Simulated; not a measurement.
`O[C@@H](F)[Si@H](O)F` + `[SH][GeH3]` → `O[SiH](F)[S][GeH3]` + `OCF`  (ligand exchange at the Si–C bond)

Program: an electronic-structure code. Geometries: PBE0-D4/def2-TZVP. ΔE: electronic, gas phase. CCSD(T)/CBS adds triple-zeta CCSD(T) − MP2 to the extrapolated MP2 energy (def2 sets, frozen cores). Functionals use def2-TZVPP. B3LYP here is the variant with VWN-RPA as its local correlation; programs differ in this. HSE06 is defined as in plane-wave codes. For Ge outer-core shells are correlated without core-valence functions, which leaves a few kJ/mol of doubt a bond. Scalar relativity is left out up to krypton. One conformer a species, not always the lowest.

`O[C@@H](F)[Si@H](O)F`:

Z-matrix (Å, degrees):
```
C
F 1 1.394
Si 1 1.902 2 108.8
O 1 1.383 2 110.3 3 122.4
H 1 1.094 2 106.6 3 -122.8
O 3 1.626 1 111.0 2 -163.6
F 3 1.603 1 102.6 2 78.0
H 3 1.472 1 115.7 2 -40.8
H 4 0.965 1 108.9 2 -71.7
H 6 0.959 3 119.1 1 -46.7
```

`[SH][GeH3]`:

Cartesian coordinates in Å:
```
S -0.723 -1.482 -0.495
Ge 0.440 0.290 0.180
H -1.864 -0.798 -0.679
H -0.185 0.889 1.449
H 0.490 1.353 -0.928
H 1.843 -0.251 0.473
```

`O[SiH](F)[S][GeH3]`:

```xyz
10

O     0.952    0.077    1.383
Si    1.483    0.144   -0.161
F     1.815   -1.351   -0.617
S    -0.014    1.022   -1.339
Ge   -1.797    0.076   -0.364
H     1.389   -0.531    1.982
H     2.735    0.908   -0.321
H    -1.512   -1.406   -0.093
H    -2.917    0.237   -1.399
H    -2.135    0.825    0.929
```

`OCF`:

Cartesian coordinates in Å:
```
O 0.657 -0.375 0.773
C -0.210 -0.108 -0.253
F 0.351 0.767 -1.163
H 0.745 0.407 1.326
H -1.142 0.358 0.086
H -0.402 -1.049 -0.770
```

```tsv
level	ΔE (kJ/mol)	difference from CCSD(T)/CBS
LDA (SPW92)	-89.2	11.1
PBE-D4	-94.0	6.3
revPBE-D4	-94.6	5.7
BLYP-D4	-90.2	10.1
r2SCAN-D4	-97.7	2.6
B97M-V	-102.1	-1.8
PBE0-D4	-100.3	0.0
B3LYP-D4	-95.6	4.7
r2SCANh-D4	-99.7	0.6
r2SCAN0-D4	-102.3	-2.0
HSE06-D4	-100.3	0.0
BHLYP-D4	-103.3	-3.0
CAM-B3LYP-D4	-92.9	7.4
ωB97X-V	-95.5	4.8
PBE-QIDH	-104.4	-4.1
revPBE	-90.3	10.0
BLYP	-83.9	16.4
r2SCAN	-97.1	3.2
PBE0	-97.2	3.1
B3LYP	-89.9	10.4
r2SCANh	-98.9	1.4
r2SCAN0	-101.4	-1.1
HSE06	-97.3	3.0
BHLYP	-96.3	4.0
CAM-B3LYP	-89.5	10.8
LC-ωPBE	-95.3	5.0
RPA@PBE/def2-TZVPP	-92.1	8.2
HF/def2-SVP	-101.1	-0.8
CCSD/def2-SVP	-94.4	5.9
CCSD(T)/def2-SVP	-94.0	6.3
HF/def2-TZVPP	-102.3	-2.0
MP2/def2-TZVPP	-106.3	-6.0
SCS-MP2/def2-TZVPP	-101.9	-1.6
CCSD/def2-TZVPP	-97.6	2.7
CCSD(T)/def2-TZVPP	-98.0	2.3
HF/def2-QZVPP	-102.0	-1.7
MP2/def2-QZVPP	-107.5	-7.2
SCS-MP2/def2-QZVPP	-103.0	-2.7
HF/CBS(def2)	-101.9	-1.6
MP2/CBS(def2)	-108.6	-8.3
CCSD(T)/CBS	-100.3	0
```

**Question.** What do rigid-rotor, harmonic-oscillator terms from PBE0-D4/def2-TZVP frequencies (298.15 K, 1 bar) make of the CCSD(T)/CBS value? (Best estimate.)

**Answer.** Computed: ΔZPE = +9.8 kJ/mol, ΔH = -90.6 kJ/mol, ΔS = 2 J/(mol·K), ΔG = -91.1 kJ/mol. Modes under 50 cm⁻¹ make the entropy rough.

Largest T1 diagnostic among the species: 0.012.

At CCSD(T), def2-SVP lies +6.3 kJ/mol from the extrapolated value and def2-TZVPP +2.3 kJ/mol. From BLYP to BHLYP (50 % exact exchange), in def2-TZVPP and without D4, ΔE moves by −12.5 kJ/mol. Leaving LDA and LC-ωPBE aside and taking each functional with its dispersion term where it has one, the values spread over 14.1 kJ/mol, from PBE-QIDH to BLYP-D4.

CCSD(T)/CBS has its own doubt, a few kJ/mol and more with outer-core shells, so smaller differences from it don't rank the levels.

Wall times of runs on species here (6 to 10 atoms): revPBE-D4/def2-TZVPP single point (4 runs), 0.7 to 1.9 s each; BHLYP-D4/def2-TZVPP single point (4 runs), 0.95 to 3.6 s each; PBE0-D4/def2-TZVPP single point (4 runs), 0.9 to 3.4 s each; B3LYP-D4/def2-TZVPP single point (4 runs), 1.1 to 5.5 s each; wB97X-V/def2-TZVPP single point (4 runs), 2.6 to 8 s each; CCSD(T)/def2-TZVPP single point (4 runs), 7.5 s to 4.1 min each. They ran on 2 to 4 threads of Arm Neoverse V1 or Intel Xeon at 2.8 GHz (where recorded). Some hosts were shared with other jobs. The program was a development build.
